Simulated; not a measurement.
Reaction (formal hydrolysis of the Si–N bond): `C[Si](N)(O)F` + H₂O → `C[Si](O)(O)F` + NH₃

Calculated with an electronic-structure code (gas phase, PBE0-D4/def2-TZVP geometries, no zero-point term in ΔE). CBS: MP2 limit from def2 TZ/QZ plus the TZ coupled-cluster correction, frozen cores. This one scheme is used for every species. Functionals use def2-TZVPP. One conformer a species, not always the lowest.

Is it downhill or uphill in electronic energy at CCSD(T)/CBS, and by how much? (Estimate.)

The program gave: Downhill: ΔE = -11.3 kcal/mol.

What do these levels give: revPBE, BLYP, BHLYP, RPA@PBE/def2-TZVPP, MP2/def2-TZVPP, SCS-MP2/def2-QZVPP? (An estimate is asked.)

The calculation gave: revPBE -11.7, BLYP -12.7, BHLYP -12.7, RPA@PBE/def2-TZVPP -12.0, MP2/def2-TZVPP -11.8, SCS-MP2/def2-QZVPP -11.8 kcal/mol.

What do rigid-rotor, harmonic-oscillator terms from PBE0-D4/def2-TZVP frequencies (298.15 K, 1 bar) make of the CCSD(T)/CBS value? (An estimate is asked.)

The calculation gave: ΔZPE = +0.7 kcal/mol, ΔH = -10.9 kcal/mol, ΔS = -2 J/(mol·K), ΔG = -10.8 kcal/mol.

Largest T1 diagnostic among the species: 0.011.

In def2-TZVPP, CCSD(T) changes the Hartree–Fock value by +1.5 kcal/mol (the triples alone add +0.1 kcal/mol) and MP2 changes it by +1.7 kcal/mol. Leaving LDA and LC-ωPBE aside and taking each functional with its dispersion term where it has one, the values, not all of them listed here, spread over 2.4 kcal/mol, from B97M-V to revPBE-D4.

Wall times of runs on species here (3 to 11 atoms): revPBE-D4/def2-TZVPP single point (4 runs), 0.2 to 3.6 s each on 2 to 4 threads; PBE0-D4/def2-TZVP vibrational analysis (4 runs), 0.8 s to 1.8 min each on 2 to 4 threads, plus one NVIDIA H100 GPU for one of the runs. They ran on AMD EPYC 7R13 or Intel Xeon 6975P-C (where recorded). Some hosts and some GPUs were shared, and the program was a development build.
